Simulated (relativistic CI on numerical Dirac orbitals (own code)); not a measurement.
## Energy levels of Db XLV

Calculated at this level of theory: Dirac-Coulomb-Breit CI, orbitals from a KLI potential per configuration, a model potential for QED, unscaled Slater integrals (own radial code, finite nucleus).

Configurations in the expansion (outside the closed core [Kr]): 4d¹⁰4f¹⁴5s, 4d¹⁰4f¹⁴5p, 4d¹⁰4f¹⁴5d, 4d¹⁰4f¹³5s², 4d¹⁰4f¹⁴5f, 4d¹⁰4f¹²5s5p², 4d¹⁰4f¹⁴5g, 4d¹⁰4f¹³5s5p, 4d¹⁰4f¹³5p², 4d¹⁰4f¹²5s²5p, 4d¹⁰4f¹²5s5d², 4d¹⁰4f¹³5p5d, 4d¹⁰4f¹⁴6s, 4d¹⁰4f¹³5s5d, 4d⁹4f¹⁴5s², 4d¹⁰4f¹²5s²5d. Levels of other configurations are missing.

The lowest level is 4d¹⁰4f¹⁴5s ²S1/2, with 100 % of that term; Hund's rules for 4d¹⁰4f¹⁴5s give ²S with J = 1/2, in agreement.

```tsv
No.	Configuration	Term	J	E (10³ cm⁻¹)	%	Next component (%)	jj configuration (%)
1	4d¹⁰4f¹⁴5s	²S	1/2	0.0	100		5s (100)
2	4d¹⁰4f¹⁴5p	²P°	1/2	788.1	100		5p1/2 (100)
3	4d¹⁰4f¹⁴5p	²P°	3/2	2240.8	100		5p3/2 (100)
4	4d¹⁰4f¹³5s²	²F°	7/2	2553.1	100		4f7/2^7 (100)
5	4d¹⁰4f¹³5s²	²F°	5/2	2761.4	100		4f5/2^5 4f7/2^8 (100)
6	4d¹⁰4f¹³5s5p	⁴D	7/2	3251.7	32	27 ⁴F	4f7/2^7 5s 5p1/2 (100)
7	4d¹⁰4f¹³5s5p	²G	9/2	3308.0	41	33 ⁴G	4f7/2^7 5s 5p1/2 (100)
8	4d¹⁰4f¹³5s5p	²G	7/2	3308.0	33	27 ⁴D	4f7/2^7 5s 5p1/2 (99)
9	4d¹⁰4f¹³5s5p	²D	5/2	3311.4	38	26 ²F	4f7/2^7 5s 5p1/2 (99)
10	4d¹⁰4f¹⁴5d	²D	3/2	3432.7	99	1 4d¹⁰4f¹³5s5p ²D	5d3/2 (99)
11	4d¹⁰4f¹³5s5p	⁴G	5/2	3462.0	56	16 ²F	4f5/2^5 4f7/2^8 5s 5p1/2 (100)
12	4d¹⁰4f¹³5s5p	²G	7/2	3518.3	42	31 ⁴G	4f5/2^5 4f7/2^8 5s 5p1/2 (100)
13	4d¹⁰4f¹³5s5p	²D	5/2	3521.1	29	26 ²F	4f5/2^5 4f7/2^8 5s 5p1/2 (99)
14	4d¹⁰4f¹³5s5p	⁴F	3/2	3526.6	46	40 ²D	4f5/2^5 4f7/2^8 5s 5p1/2 (98)
15	4d¹⁰4f¹⁴5d	²D	5/2	3693.9	100		5d5/2 (100)
16	4f¹³5p²(1S)	²F°	7/2	4139.9	37	18 ⁴F°	4f7/2^7 5p1/2^2 (100)
17	4f¹³5p²(1S)	²F°	5/2	4353.4	41	29 ⁴G°	4f5/2^5 4f7/2^8 5p1/2^2 (100)
18	4d¹⁰4f¹³5s5p	⁴G	11/2	4713.9	100		4f7/2^7 5s 5p3/2 (100)
19	4d¹⁰4f¹³5s5p	²D	3/2	4729.2	73	24 ⁴D	4f7/2^7 5s 5p3/2 (99)
20	4d¹⁰4f¹³5s5p	⁴D	5/2	4734.4	39	30 ²F	4f7/2^7 5s 5p3/2 (99)
21	4d¹⁰4f¹³5s5p	²F	7/2	4742.7	34	28 ⁴D	4f7/2^7 5s 5p3/2 (100)
22	4d¹⁰4f¹³5s5p	⁴F	9/2	4743.9	56	27 ²G	4f7/2^7 5s 5p3/2 (100)
23	4d¹⁰4f¹³5s5p	²D	5/2	4826.1	68	20 ²F	4f7/2^7 5s 5p3/2 (99)
24	4d¹⁰4f¹³5s5p	²G	9/2	4832.6	72	14 ⁴F	4f7/2^7 5s 5p3/2 (99)
25	4d¹⁰4f¹³5s5p	²F	7/2	4852.9	68	16 ²G	4f7/2^7 5s 5p3/2 (99)
26	4d¹⁰4f¹³5s5p	⁴D	1/2	4909.7	100		4f5/2^5 4f7/2^8 5s 5p3/2 (100)
27	4d¹⁰4f¹³5s5p	⁴D	3/2	4927.4	62	25 ⁴F	4f5/2^5 4f7/2^8 5s 5p3/2 (99)
28	4d¹⁰4f¹³5s5p	²G	9/2	4936.9	60	35 ⁴G	4f5/2^5 4f7/2^8 5s 5p3/2 (99)
29	4d¹⁰4f¹³5s5p	⁴F	5/2	4948.2	49	20 ⁴D	4f5/2^5 4f7/2^8 5s 5p3/2 (99)
30	4d¹⁰4f¹³5s5p	⁴F	7/2	4952.6	32	29 ⁴G	4f5/2^5 4f7/2^8 5s 5p3/2 (100)
31	4d¹⁰4f¹³5s5p	²D	3/2	5031.1	72	26 ⁴F	4f5/2^5 4f7/2^8 5s 5p3/2 (99)
32	4d¹⁰4f¹³5s5p	²G	7/2	5043.8	69	17 ²F	4f5/2^5 4f7/2^8 5s 5p3/2 (99)
33	4d¹⁰4f¹³5s5p	²F	5/2	5060.0	70	13 ⁴G	4f5/2^5 4f7/2^8 5s 5p3/2 (99)
34	4d¹⁰4f¹⁴5f	²F°	5/2	5146.9	100		5f5/2 (100)
35	4d¹⁰4f¹⁴5f	²F°	7/2	5217.3	100		5f7/2 (100)
36	4f¹³5p²(3P)	⁴F°	9/2	5549.6	54	30 ⁴G°	4f7/2^7 5p1/2 5p3/2 (100)
37	4f¹³5p²(3P)	²F°	5/2	5560.6	48	28 ⁴F°	4f7/2^7 5p1/2 5p3/2 (99)
38	4f¹³5p²(1D)	²H°	11/2	5564.0	65	32 ⁴G°	4f7/2^7 5p1/2 5p3/2 (97)
39	4f¹³5p²(1D)	²P°	3/2	5564.5	58	28 ²D°	4f7/2^7 5p1/2 5p3/2 (96)
40	4f¹³5p²(1D)	²D°	5/2	5575.0	68	20 ⁴D°	4f7/2^7 5p1/2 5p3/2 (97)
41	4f¹³5p²(3P)	²G°	7/2	5575.2	42	21 ⁴D°	4f7/2^7 5p1/2 5p3/2 (99)
42	4f¹³5p²(1D)	²F°	7/2	5586.8	55	33 ⁴D°	4f7/2^7 5p1/2 5p3/2 (98)
43	4f¹³5p²(1D)	²G°	9/2	5594.0	70	20 ⁴G°	4f7/2^7 5p1/2 5p3/2 (97)
44	4f¹³5p²(3P)	⁴F°	3/2	5747.3	75	20 ²D°	4f5/2^5 4f7/2^8 5p1/2 5p3/2 (99)
45	4f¹³5p²(1D)	²P°	1/2	5768.6	66	31 ⁴D°	4f5/2^5 4f7/2^8 5p1/2 5p3/2 (97)
```

Energies count from the lowest computed level; ° marks odd parity. Percentages are summed over parent terms; the parents shown are those of the largest component, closed shells are left out there. Filled j subshells are mostly left out of the jj labels.

The mean weight of the leading LS term, summed over parents, in these 45 levels is 65 %, and that of the leading jj configuration (from the same eigenvectors) 99 %, so jj coupling describes them better and the LS labels are nominal.

At this charge energies of transitions that change n are usually good to better than 1 %, and those within a shell (Δn = 0) to a few per cent.

LS names give the leading component of a level, which can be under half, so a name can repeat, a term be missing and a line seem to break the LS rules.

Timing: the calculation behind this took 2.1 s of wall time on one thread (processor not recorded).
